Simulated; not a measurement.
Consider the ligand exchange at a Ga–O bond: `[CH3][GaH][O]CF` + CH₃OH → `C[O][GaH][CH3]` + `OCF`.

Gas-phase electronic energies from the program, PBE0-D4/def2-TZVP geometries. CBS: MP2 limit from def2 TZ/QZ plus the TZ coupled-cluster correction, frozen cores. This one scheme is used for every species. DFT in def2-TZVPP. B3LYP here is the variant with VWN-RPA as its local correlation; programs differ in this. For Ga outer-core shells are correlated without core-valence functions, which leaves a few kJ/mol of doubt a bond. Scalar relativity is left out up to krypton. One conformer a species, not always the lowest.

```
             level  ΔE (kJ/mol)  difference from CCSD(T)/CBS
         r2SCAN-D4          7.2                         -0.7
           PBE0-D4          7.3                         -0.6
          B3LYP-D4          8.0                          0.1
           ωB97X-V          9.1                          1.2
            B2PLYP          7.1                         -0.8
               PBE          4.9                         -3.0
            r2SCAN          7.0                         -0.9
             B3LYP          7.0                         -0.9
     HF/def2-TZVPP         11.1                          3.2
SCS-MP2/def2-TZVPP          8.0                          0.1
CCSD(T)/def2-TZVPP          7.8                         -0.1
     HF/def2-QZVPP         10.9                          3.0
    MP2/def2-QZVPP          7.5                         -0.4
      HF/CBS(def2)         10.8                          2.9
     MP2/CBS(def2)          7.6                         -0.3
    CCSD/CBS(def2)          8.5                          0.6
       CCSD(T)/CBS          7.9                            0
```

Largest T1 diagnostic among the species: 0.014.

In def2-TZVPP, CCSD(T) changes the Hartree–Fock value by −3.3 kJ/mol (the triples alone add −0.6 kJ/mol) and MP2 changes it by −3.5 kJ/mol.

CCSD(T)/CBS has its own doubt, a few kJ/mol and more with outer-core shells, so smaller differences from it don't rank the levels.

Wall-clock times of runs on species here (6 to 11 atoms): PBE0-D4/def2-TZVPP single point (4 runs), 0.9 to 3.9 s each; r2SCAN-D4/def2-TZVPP single point (4 runs), 1.6 to 6.5 s each; wB97X-V/def2-TZVPP single point (4 runs), 2.6 to 9.5 s each; PBE0-D4/def2-TZVP vibrational analysis (3 runs), 24 s to 2.4 min each; PBE0-D4/def2-TZVP relaxation (4 runs), 6 to 87 s each; CCSD(T)/def2-TZVPP single point (4 runs), 6.5 s to 6.3 min each. They ran on 2 to 4 threads of Arm Neoverse V1 (where recorded). Some hosts were shared, so the times are rough. The program was a development build.
